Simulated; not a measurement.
Reaction (ligand exchange at the Si–N bond): `C=C(F)[SiH2]N` + `[OH][AlH2]` → `C=C(F)[SiH2][O][AlH2]` + NH₃

Computed with an electronic-structure code on PBE0-D4/def2-TZVP structures; ΔE is electronic, products minus reactants. CBS: MP2 limit from def2 TZ/QZ plus the TZ coupled-cluster correction, frozen cores. This one scheme is used for every species. One conformer a species, not always the lowest. Close contacts that the SMILES don't draw, and that count in the energies: Al···F 2.08 Å in `C=C(F)[SiH2][O][AlH2]`.

```csv
species,CCSD(T)/CBS(def2) energy (Eh)
`C=C(F)[SiH2]N`,-523.28788
`[OH][AlH2]`,-319.03157
`C=C(F)[SiH2][O][AlH2]`,-785.84305
NH₃,-56.50880
```

Q: Work out ΔE.

A: ΔE = (-785.84305) + (-56.50880) − (-523.28788) − (-319.03157) = -0.03240 Eh = -0.88 eV.

Largest T1 diagnostic among the species: 0.013.

From PBE to PBE0 (25 % exact exchange), in def2-TZVPP and without D4, ΔE moves by −0.05 eV. The D4 term adds −0.08 eV with B3LYP and −0.04 eV with PBE0; it sums over pairs of atoms, weighted by their polarisabilities, and B3LYP, whose exchange is more repulsive, gets the larger term.

B3LYP here is the variant with VWN-RPA as its local correlation; programs differ in this.

Wall-clock times of runs on species here (4 to 12 atoms): PBE0-D4/def2-TZVPP single point (4 runs), 0.46 to 4.7 s each; CCSD(T)/def2-TZVPP single point (4 runs), 1.6 s to 6.3 min each. They ran on 2 to 4 threads of AMD EPYC 7R13 or Arm Neoverse V1 (where recorded). Some hosts were shared, and the program was a development build.
